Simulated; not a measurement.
Kinetic energies: the exact non-interacting value of the Kohn-Sham orbitals and orbital-free approximations, in hartree. Species: No [Rn] 5f14 7s2; Ac+ [Rn] 7s2; P4+ [Ne] 3s1. All-electron calculation, non-relativistic Kohn-Sham, exchange-only B88, spin-polarised, spherical densities, point nucleus. Program: a radial shooting solver on a logarithmic mesh with Libxc functionals. Every spin shell is full or empty, so the densities are truly spherical. Functionals are evaluated on that one density, not self-consistently.

| functional | No | Ac+ | P4+ |
|---|---|---|---|
| exact | 32789.9 | 23722.0 | 336.725 |
| Thomas-Fermi | 31394 | 22667 | 311.79 |
| von Weizsacker | 10691 | 8101.2 | 211.73 |
| TF + vW | 42086 | 30769 | 523.51 |
| TF + vW/9 | 32582 | 23567 | 335.31 |
| TF + vW/5 | 33532 | 24288 | 354.13 |
| LC94 | 32803 | 23731 | 337.51 |
| Perdew 92 | 32584 | 23569 | 335.36 |
| Pearson | 32540 | 23534 | 331.30 |
| LKT | 37554 | 27351 | 445.00 |
| PG1 | 36495 | 26548 | 424.96 |
| Ernzerhof | 32642 | 23614 | 337.82 |

Run times: 3 timed runs behind this took 0.12 to 0.37 s of wall time each, on one thread (processor not recorded).
